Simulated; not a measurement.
Someone proposes this structure and relaxes it. C5H7N (intended: SMILES CC1=CCN=C1), every atom displaced at random, sigma 0.30 A.

```xyz
13

C      2.3954    -0.0813    -0.1716
C      0.7439    -0.4708    -0.0859
C     -1.1084    -1.0019    -0.4187
C     -1.9586     0.0578     0.3439
N     -1.0369     1.2595     0.3253
C     -0.2098     1.0366     0.8005
H      2.0347     0.5012    -1.7498
H      1.9420     0.7724     0.7305
H      1.9327    -1.0601    -0.0879
H     -0.0896    -1.7763    -0.8503
H     -2.3624    -1.1956     1.2193
H     -2.3064    -0.1166    -1.0613
H      0.0234     2.0750     1.0060
```
Charge 0, spin multiplicity 1.

Question: Describe the outcome of relaxing it with B3LYP (VWN5)-D3(BJ)/def2-TZVP, restricted as run.

Answer: After 18 energy evaluations the energy has fallen by 2650.4 kJ/mol and the intended bonds are there. Against the start: Newly counted as bonds: C1–H7 (1.72 → 1.09 Å), C1–H8 (1.32 → 1.09 Å), C2–C3 (1.96 → 1.34 Å), C2–C6 (1.99 → 1.47 Å), C3–H10 (1.35 → 1.08 Å), C4–H11 (1.58 → 1.10 Å), C4–H12 (1.46 → 1.10 Å). The end point (Cs): minimum.

Final geometry:
```xyz
13

C      1.9099    -0.0511    -0.2433
C      0.4337     0.0280    -0.0411
C     -0.5154    -0.8977    -0.2587
C     -1.8352    -0.2980     0.1102
N     -1.5545     1.0628     0.5616
C     -0.2837     1.2113     0.4647
H      2.2506     0.7079    -0.9532
H      2.4452     0.1270     0.6936
H      2.2077    -1.0283    -0.6233
H     -0.3722    -1.9015    -0.6328
H     -2.3447    -0.8455     0.9112
H     -2.5379    -0.2612    -0.7300
H      0.1965     2.1463     0.7411
```

Bonds are judged by distance (1.2 times the sum of covalent radii, 1.32 for bridging hydrogen, 1.5 where pieces are held stiffly; atoms across a flat four-ring of two O, N, S or halogen bridges, and doubly bridged s-block atoms, are not joined).
